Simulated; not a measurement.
Species: Ds I. Configuration: [Rn] 5f14 6d9 7s1 (a chosen configuration; the ground configuration is not known). Calculated with a radial shooting solver on a logarithmic mesh with Libxc functionals: scalar-relativistic Kohn-Sham, PBE, spin-polarised, spherical densities, finite nucleus; open shells are filled with parallel spins first (spin-orbit coupling, left out, can overturn this in heavy ions); Fermi nuclear charge, rms radius 6.05 fm (estimated from 0.836 A^(1/3) + 0.57 fm).

Unscreened Slater integrals over Kohn-Sham orbitals (eV). They are taken over the spin-up orbitals.

\begin{tabular}{lr}
integral & value \\ \hline
F0(6d,6d) & 12.758 \\
F2(6d,6d) & 6.5912 \\
F4(6d,6d) & 4.3431 \\
F0(6d,7s) & 10.484 \\
G2(6d,7s) & 3.8591 \\
F0(6d,6p) & 15.139 \\
F2(6d,6p) & 7.0892 \\
G1(6d,6p) & 7.7514 \\
G3(6d,6p) & 4.8522 \\
F0(6d,5f) & 16.352 \\
F2(6d,5f) & 4.5504 \\
F4(6d,5f) & 2.2108 \\
G1(6d,5f) & 1.5480 \\
G3(6d,5f) & 1.3667 \\
G5(6d,5f) & 1.0951 \\
F0(7s,7s) & 9.3306 \\
F0(7s,6p) & 11.494 \\
G1(7s,6p) & 1.2259 \\
F0(7s,5f) & 12.009 \\
G3(7s,5f) & 0.46137 \\
F0(6p,6p) & 19.879 \\
F2(6p,6p) & 10.878 \\
F0(6p,5f) & 23.329 \\
F2(6p,5f) & 9.4422 \\
G2(6p,5f) & 4.6580 \\
G4(6p,5f) & 3.6866 \\
F0(5f,5f) & 32.663 \\
F2(5f,5f) & 16.619 \\
F4(5f,5f) & 11.066 \\
F6(5f,5f) & 8.2179 \\
\end{tabular}

Derived for the open shells (J is the average intra-shell exchange parameter used in DFT+U). 6d: Racah B = F2/49 - 5 F4/441 = 0.08527 eV, C = 35 F4/441 = 0.3447 eV, C/B = 4.04, F4/F2 = 0.659, J = (F2 + F4)/14 = 0.7810 eV.

Time and hardware: the run behind this took 0.36 s of wall time on one thread of Arm Neoverse V2. The host was shared, so the time is rough.
